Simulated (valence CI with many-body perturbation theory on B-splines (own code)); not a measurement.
# E1 line list for Cm XC

Computed by configuration interaction combined with many-body perturbation theory (CI+MBPT): five valence electrons over a frozen Dirac-Fock core [He], radial functions for each j: 11 s, 11 p, 10 d, 8 f, 5 g, 2 h, with the one-electron correlation potential Σ1 (screened to all orders), the two-electron term Σ2, the three-electron term Σ3, Breit, model QED; selected single and double excitations, second order for the rest, scaled by the run's own slope (own B-spline code, finite nucleus).

No measured spectrum was set against this ion. As an estimate, large intervals hold to a few tenths of a per cent, small ones and those within an open d or f shell to about a per cent. Among the levels kept, up to 7600 cm⁻¹ of a level comes from second order outside the variational space, and about a tenth of that is noise between levels of different J, which matters for small intervals.

Lines 51 to 100 of 600 in falling wavelength, among levels below 26693 eV, chosen from the strongest by gf and those to the six lowest levels. Wavelengths and rates use the calculated energies. Electric multipoles are in the length gauge, E1 and E2 with the static RPA response of the core. Weak lines are less certain than strong ones. Lines between different terms over intervals too small for the method are left out, as are lines whose strength nearly cancels. The highest levels of a list are the least certain.

Levels are named by their leading jj configuration (3d3/2^4 stands for four electrons in 3d with j = 3/2), which in mixed levels can hold well under half, so a name can repeat and another be missing. Letters in brackets count levels of one name in rising energy.

| λ vac (Å) | Upper | Lower | A (s⁻¹) | S (a.u.) |
| --- | --- | --- | --- | --- |
| 24.60 | (2s^2 2p1/2 2p3/2 3d5/2) J=7/2 [b] | (2s^2 2p1/2 2p3/2 3p3/2) J=7/2 | 1.45e+11 | 8.55e-03 |
| 23.99 | (2s 2p1/2^2 2p3/2^2) J=5/2 | (2s^2 2p1/2 2p3/2^2) J=5/2 | 4.08e+10 | 1.67e-03 |
| 23.75 | (2s^2 2p1/2 2p3/2 3d5/2) J=3/2 [b] | (2s^2 2p1/2 2p3/2 3p3/2) J=3/2 [a] | 3.18e+11 | 8.40e-03 |
| 23.73 | (2s^2 2p3/2^2 3d5/2) J=5/2 [a] | (2s^2 2p3/2^2 3p3/2) J=5/2 | 2.34e+11 | 9.25e-03 |
| 23.72 | (2s^2 2p3/2^2 3d5/2) J=3/2 | (2s^2 2p3/2^2 3p3/2) J=1/2 | 2.50e+11 | 6.59e-03 |
| 23.11 | (2s 2p1/2^2 2p3/2^2) J=5/2 | (2s^2 2p1/2 2p3/2^2) J=3/2 | 5.45e+10 | 1.99e-03 |
| 21.06 | (2s 2p1/2^2 2p3/2^2) J=1/2 | (2s^2 2p1/2 2p3/2^2) J=1/2 | 1.32e+11 | 1.22e-03 |
| 19.08 | (2s^2 2p1/2^2 4d3/2) J=3/2 | (2s^2 2p1/2^2 4p1/2) J=1/2 | 4.62e+12 | 6.34e-02 |
| 18.56 | (2s^2 2p1/2^2 4p3/2) J=3/2 | (2s^2 2p1/2^2 4s) J=1/2 | 5.72e+12 | 7.22e-02 |
| 18.37 | (2s 2p1/2^2 2p3/2^2) J=3/2 | (2s^2 2p1/2 2p3/2^2) J=5/2 | 1.57e+11 | 1.92e-03 |
| 17.85 | (2s 2p1/2^2 2p3/2^2) J=3/2 | (2s^2 2p1/2 2p3/2^2) J=3/2 | 4.47e+10 | 5.01e-04 |
| 10.13 | (2s^2 2p1/2^2 6p1/2) J=1/2 | (2s^2 2p1/2^2 5d3/2) J=3/2 | 1.84e+13 | 1.89e-02 |
| 10.10 | (2s^2 2p1/2^2 6s) J=1/2 | (2s^2 2p1/2^2 5p3/2) J=3/2 | 3.00e+13 | 3.05e-02 |
| 9.391 | (2s^2 2p1/2^2 6p3/2) J=3/2 | (2s^2 2p1/2^2 5d5/2) J=5/2 | 9.03e+12 | 1.48e-02 |
| 9.379 | (2s^2 2p1/2^2 6d3/2) J=3/2 | (2s^2 2p1/2^2 5f5/2) J=5/2 | 4.16e+12 | 6.78e-03 |
| 9.306 | (2s^2 2p1/2^2 6d5/2) J=5/2 | (2s^2 2p1/2^2 5f7/2) J=7/2 | 3.21e+12 | 7.66e-03 |
| 9.272 | (2s^2 2p1/2^2 6f5/2) J=5/2 | (2s^2 2p1/2^2 5g7/2) J=7/2 | 9.64e+11 | 2.28e-03 |
| 9.271 | (2s^2 2p1/2^2 6f7/2) J=7/2 | (2s^2 2p1/2^2 5g9/2) J=9/2 | 8.51e+11 | 2.68e-03 |
| 9.187 | (2s^2 2p1/2^2 6h9/2) J=9/2 | (2s^2 2p1/2^2 5g9/2) J=9/2 | 2.37e+12 | 9.06e-03 |
| 9.137 | (2s^2 2p1/2^2 6h11/2) J=11/2 | (2s^2 2p1/2^2 5g9/2) J=9/2 | 1.08e+14 | 4.87e-01 |
| 9.124 | (2s^2 2p1/2^2 6g7/2) J=7/2 | (2s^2 2p1/2^2 5f7/2) J=7/2 | 2.60e+12 | 7.80e-03 |
| 9.056 | (2s^2 2p1/2^2 6h9/2) J=9/2 | (2s^2 2p1/2^2 5g7/2) J=7/2 | 1.07e+14 | 3.92e-01 |
| 9.049 | (2s^2 2p1/2^2 6g9/2) J=9/2 | (2s^2 2p1/2^2 5f7/2) J=7/2 | 7.26e+13 | 2.66e-01 |
| 8.965 | (2s^2 2p1/2^2 6f5/2) J=5/2 | (2s^2 2p1/2^2 5d5/2) J=5/2 | 3.24e+12 | 6.92e-03 |
| 8.905 | (2s^2 2p1/2^2 6g7/2) J=7/2 | (2s^2 2p1/2^2 5f5/2) J=5/2 | 7.08e+13 | 1.98e-01 |
| 8.840 | (2s^2 2p1/2^2 6f7/2) J=7/2 | (2s^2 2p1/2^2 5d5/2) J=5/2 | 4.67e+13 | 1.27e-01 |
| 8.664 | (2s^2 2p1/2^2 6d3/2) J=3/2 | (2s^2 2p1/2^2 5p3/2) J=3/2 | 5.20e+12 | 6.68e-03 |
| 8.498 | (2s^2 2p1/2^2 6f5/2) J=5/2 | (2s^2 2p1/2^2 5d3/2) J=3/2 | 4.28e+13 | 7.78e-02 |
| 8.406 | (2s^2 2p1/2^2 6d5/2) J=5/2 | (2s^2 2p1/2^2 5p3/2) J=3/2 | 2.64e+13 | 4.64e-02 |
| 8.290 | (2s 2p1/2^2 2p3/2 3p3/2) J=5/2 [a] | (2s 2p1/2^2 2p3/2 3s) J=3/2 [b] | 1.48e+12 | 2.50e-03 |
| 8.287 | (2s 2p1/2 2p3/2^2 3p3/2) J=5/2 [b] | (2s 2p1/2 2p3/2^2 3s) J=5/2 [c] | 1.90e+12 | 3.20e-03 |
| 8.104 | (2s^2 2p1/2^2 6s) J=1/2 | (2s^2 2p1/2^2 5p1/2) J=1/2 | 8.24e+12 | 4.33e-03 |
| 8.094 | (2s^2 2p1/2 2p3/2 3d3/2) J=5/2 [b] | (2s^2 2p1/2 2p3/2 3p1/2) J=3/2 [b] | 8.64e+12 | 1.36e-02 |
| 8.062 | (2s^2 2p1/2 2p3/2 3d3/2) J=3/2 [b] | (2s^2 2p1/2 2p3/2 3p1/2) J=3/2 [b] | 8.77e+12 | 9.07e-03 |
| 7.982 | (2s^2 2p1/2 2p3/2 3d3/2) J=1/2 [b] | (2s^2 2p1/2 2p3/2 3p1/2) J=3/2 [b] | 1.05e+13 | 5.28e-03 |
| 7.936 | (2s^2 2p1/2 2p3/2 3d5/2) J=3/2 [a] | (2s 2p1/2^2 2p3/2 3s) J=3/2 [a] | 3.88e+12 | 3.83e-03 |
| 7.931 | (2s 2p1/2 2p3/2^2 3p3/2) J=7/2 [b] | (2s 2p1/2 2p3/2^2 3s) J=5/2 [b] | 8.53e+12 | 1.68e-02 |
| 7.924 | (2s 2p1/2 2p3/2^2 3p3/2) J=5/2 [a] | (2s 2p1/2 2p3/2^2 3s) J=3/2 [a] | 9.50e+12 | 1.40e-02 |
| 7.898 | (2s 2p1/2^2 2p3/2 3d3/2) J=5/2 [a] | (2s 2p1/2^2 2p3/2 3p1/2) J=3/2 [a] | 7.08e+12 | 1.03e-02 |
| 7.896 | (2s 2p1/2 2p3/2^2 3p3/2) J=3/2 [a] | (2s 2p1/2 2p3/2^2 3s) J=5/2 [b] | 9.51e+12 | 9.24e-03 |
| 7.885 | (2s 2p1/2^2 2p3/2 3d3/2) J=5/2 [a] | (2s 2p1/2^2 2p3/2 3p1/2) J=5/2 | 8.11e+12 | 1.18e-02 |
| 7.884 | (2s^2 2p1/2 2p3/2 3d3/2) J=5/2 [a] | (2s^2 2p1/2 2p3/2 3p1/2) J=5/2 | 3.39e+12 | 4.92e-03 |
| 7.876 | (2s 2p1/2^2 2p3/2 3d3/2) J=3/2 [b] | (2s 2p1/2^2 2p3/2 3p1/2) J=3/2 [b] | 6.53e+12 | 6.30e-03 |
| 7.872 | (2s 2p1/2^2 2p3/2 3d3/2) J=3/2 [b] | (2s 2p1/2^2 2p3/2 3p1/2) J=1/2 | 8.38e+12 | 8.07e-03 |
| 7.869 | (2s 2p1/2^2 2p3/2 3d3/2) J=5/2 [b] | (2s 2p1/2^2 2p3/2 3p1/2) J=3/2 [b] | 1.52e+13 | 2.19e-02 |
| 7.867 | (2s^2 2p3/2^2 3p3/2) J=3/2 [a] | (2s^2 2p3/2^2 3s) J=1/2 | 2.75e+12 | 2.65e-03 |
| 7.866 | (2s^2 2p3/2^2 3d3/2) J=7/2 | (2s^2 2p3/2^2 3p1/2) J=5/2 | 1.52e+13 | 2.92e-02 |
| 7.865 | (2s 2p1/2 2p3/2^2 3p3/2) J=1/2 [a] | (2s 2p1/2 2p3/2^2 3s) J=3/2 [a] | 2.10e+13 | 1.01e-02 |
| 7.858 | (2s^2 2p1/2^2 3d3/2) J=3/2 | (2s^2 2p1/2^2 3p1/2) J=1/2 | 1.53e+13 | 1.47e-02 |
| 7.854 | (2s 2p1/2 2p3/2^2 3d3/2) J=3/2 | (2s 2p1/2 2p3/2^2 3p1/2) J=5/2 [a] | 3.07e+12 | 2.94e-03 |

Timing: the run behind this needed 2.6 min of wall time on one thread of Arm Neoverse V1. The host was shared with other jobs, which can slow a run.
